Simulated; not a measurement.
Reactions of `OB(O)[Te][SiH3]`.

Gas-phase electronic energies from the program, PBE0-D4/def2-TZVP geometries. CCSD(T)/CBS adds triple-zeta CCSD(T) − MP2 to the extrapolated MP2 energy (def2 sets, frozen cores). This one scheme is used for every species, atoms too. DFT in def2-TZVPP. No spin–orbit coupling; open shells (•) take unrestricted orbitals. Spin–orbit coupling would lower the free atoms: a little for B, O, Si; strongly for Te. def2 core potentials past Kr. Bonds to As, Se, Te are less sure, by a few kJ/mol each and by 10 to 20 or more in all where they break to atoms, as the def2 sets lack core-valence functions. Scalar relativity is left out up to krypton. Each species was taken in one conformer, which may not be the lowest.

```csv
reaction,PBE-D4 (eV),CCSD/CBS(def2) (eV),B2PLYP (eV),PBE0-D4 (eV),CCSD(T)/CBS(def2) (eV)
`OB(O)[Te][SiH3]` → `[SiH3]`• + `OB(O)[Te]`•,3.06,3.06,2.90,3.03,3.18
`OB(O)[Te][SiH3]` + `C=O` → `O=C[Te][SiH3]` + `OBO`,0.21,0.44,0.30,0.36,0.40
`OB(O)[Te][SiH3]` + `CC[SeH]` → `CC[Se]B(O)O` + `[SiH3][TeH]`,-0.13,-0.18,-0.17,-0.15,-0.16
`OB(O)[Te][SiH3]` + `c1cc[nH]c1` → `OB(O)c1ccc[nH]1` + `[SiH3][TeH]`,0.01,-0.02,-0.05,-0.01,0.00
`OB(O)[Te][SiH3]` + `C[SiH3]` → `C[SiH2][Te][SiH3]` + `OBO`,-0.30,-0.35,-0.30,-0.33,-0.34
`OB(O)[Te][SiH3]` + `CC` → `CC[Te]B(O)O` + SiH₄,1.03,0.97,0.99,1.07,0.95
`OB(O)[Te][SiH3]` + `[SiH3][SiH3]` → `OB(O)[TeH]` + `[SiH3][SiH2][SiH3]`,0.52,0.62,0.62,0.56,0.62
`OB(O)[Te][SiH3]` → B• + 5 H• + 2 O• + Si• + Te•,37.39,36.38,36.34,36.63,37.01
`OB(O)[Te][SiH3]` + `C1[SiH2][AsH]1` → `[SiH3][As]1C[SiH2]1` + `OB(O)[TeH]`,0.26,0.28,0.29,0.27,0.27
`OB(O)[Te][SiH3]` + `[F][AlH][SH]` → `[F][Al]([SiH3])[SH]` + `OB(O)[TeH]`,0.49,0.60,0.58,0.53,0.61
```

Largest T1 diagnostic: 0.016, for `O=C[Te][SiH3]`.

Wall-clock times of runs on species here (4 to 14 atoms): PBE-D4/def2-TZVPP single point (23 runs), 0.4 to 8.5 s each on 2 to 4 threads, plus one NVIDIA H100 GPU for 3 of the runs; PBE0-D4/def2-TZVP vibrational analysis (18 runs), 4 s to 2.9 min each on 2 to 4 threads. They ran on various AMD EPYC, Arm Neoverse and Intel Xeon processors (where recorded). Some hosts and some GPUs were shared with other jobs. The program was a development build.
